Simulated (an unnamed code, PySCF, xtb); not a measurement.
Energy difference 3 R1 → P1, each structure at its B3LYP-D3(BJ)/def2-TZVP stationary point, reached from a drawn start (curvature not checked).
R1, H2O (SMILES O) (charge 0, multiplicity 1):
```json
[
 {"atom": "O", "x (Å)": "0.0000", "y (Å)": "0.0000", "z (Å)": "0.3896"},
 {"atom": "H", "x (Å)": "0.0000", "y (Å)": "0.7650", "z (Å)": "-0.1949"},
 {"atom": "H", "x (Å)": "0.0000", "y (Å)": "-0.7650", "z (Å)": "-0.1949"}
]
```
P1, H6O3 (SMILES O.O.O) (charge 0, multiplicity 1):
```
atom    x (Å)    y (Å)    z (Å)
----  -------  -------  -------
O     -0.9862  -0.2238   1.2496
H     -1.1701  -0.0108   0.3124
H     -1.4750  -1.0286   1.4452
O      1.5859   0.0948   0.2323
H      0.8661  -0.1097   0.8616
H      2.2038  -0.6410   0.2737
O     -0.6119   0.3616  -1.4390
H     -0.7266   1.2417  -1.8105
H      0.3139   0.3160  -1.1255
```

| level | reaction energy (kcal/mol) | minus MP2/CBS(aug-cc-pVTZ, aug-cc-pVQZ) + ΔCCSD(T)/aug-cc-pVTZ |
|---|---|---|
| GFN1-xTB | -14.68 | 1.23 |
| GFN2-xTB | -14.41 | 1.51 |
| revPBE/def2-TZVPPD | -10.72 | 5.20 |
| r2SCAN/def2-TZVPPD | -16.84 | -0.93 |
| r2SCAN-D3(BJ)/def2-TZVPPD | -17.26 | -1.35 |
| r2SCAN-D4/def2-TZVPPD | -17.19 | -1.28 |
| B3LYP-D3(BJ)/def2-TZVPPD | -16.30 | -0.38 |
| B3LYP-D4/def2-TZVPPD | -16.10 | -0.18 |
| M06-2X/def2-TZVPPD | -16.73 | -0.82 |
| CAM-B3LYP-D3(BJ)/def2-TZVPPD | -17.48 | -1.56 |
| CAM-B3LYP-D4/def2-TZVPPD | -17.55 | -1.63 |
| B2PLYP/def2-TZVPPD | -14.94 | 0.98 |
| CCSD(T)/aug-cc-pVTZ | -16.19 | -0.28 |
| MP2/CBS(aug-cc-pVTZ, aug-cc-pVQZ) + ΔCCSD(T)/aug-cc-pVTZ | -15.92 | 0.00 |

 The comparison column counts from a level with limits of its own.

P less R. No zero-point or thermal terms. One arrangement of each flexible species, with no search for the lowest. No counterpoise correction.

Frozen-core correlation throughout. CBS: X⁻³ extrapolation of the correlation energy, Hartree–Fock from the larger set.

The values were computed with the unnamed code; PySCF for M06-2X and the D3/D4 terms; xtb for the GFN methods. No computed number here is a measurement.
